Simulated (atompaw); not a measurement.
# Scattering properties, PAW (atompaw) potential for carbon

| Property | Result |
| --- | --- |
| Element | carbon (C) |
| Generator | atompaw 4.2.0.5 |
| Type | PAW |
| Functional | PBE |
| Relativity | scalar-relativistic |
| Frozen core | [He] |
| Valence charge | 4 |
| Reference configuration | 2s1.75 2p2.25 |
| Partial waves | 2s (bound): rc 2.65 bohr; 2s channel at 1.2 Ry: rc 0.95 bohr; 2p (bound): rc 2.65 bohr; 2p channel at 1 Ry: rc 2.65 bohr; 3d channel at 0.2 Ry: rc 2.65 bohr |
| Local potential | bessel scheme, radius 2.25 bohr |
| Core correction | smooth core density matched at 2.45 bohr |
| Augmentation charge | gaussian compensation charge, radius 2.30 bohr; PAW radius 2.65 bohr; waves and projectors: custom rrkj vanderbiltortho |

The phase is arctan(r·u′/u) with u = r·R(r), unwrapped; energies in Ry, scanned from -3 to 5 Ry. A pole is an energy at which the radial function vanishes at the test radius. The pseudo phase is shifted by a multiple of π to meet the all-electron one at the reference energy, and phase errors are pseudo minus all-electron; the curves can meet again beyond the range given. Levels narrower than the energy grid can be missing from the lists of poles.

**Question.** For each channel, where are the poles, and over which energies does the pseudopotential scatter like the atom?

**Answer.**

```tsv
channel	radius (bohr)	reference energy (Ry)	poles, all-electron	poles, pseudo	unbroken range about the reference energy with phases within 0.05 rad	phase error 1 Ry above the reference energy (rad)
s	2.67	-1.02	-0.73, 4.47	-0.73, 0.34, 4.60	below 0.3	-0.000
p	2.67	-0.40	-0.04, 4.31	-0.04, 4.47	the whole range	+0.000
d	2.67	0.20	2.93	3.05	below 4.1	+0.013
```

Phases in the d channel:

```csv
E (Ry),all-electron,pseudo
-3.00,1.371,1.371
-2.52,1.355,1.356
-2.04,1.337,1.337
-1.56,1.312,1.312
-1.08,1.279,1.279
-0.60,1.229,1.230
-0.12,1.148,1.148
0.36,0.987,0.988
0.84,0.555,0.557
1.32,-0.552,-0.537
1.80,-1.204,-1.190
2.28,-1.428,-1.414
2.76,-1.540,-1.525
3.24,-1.619,-1.598
3.72,-1.691,-1.658
4.20,-1.778,-1.721
4.68,-1.923,-1.801
```

Timing: the atompaw run behind this took 2.9 s on one thread (processor not recorded).
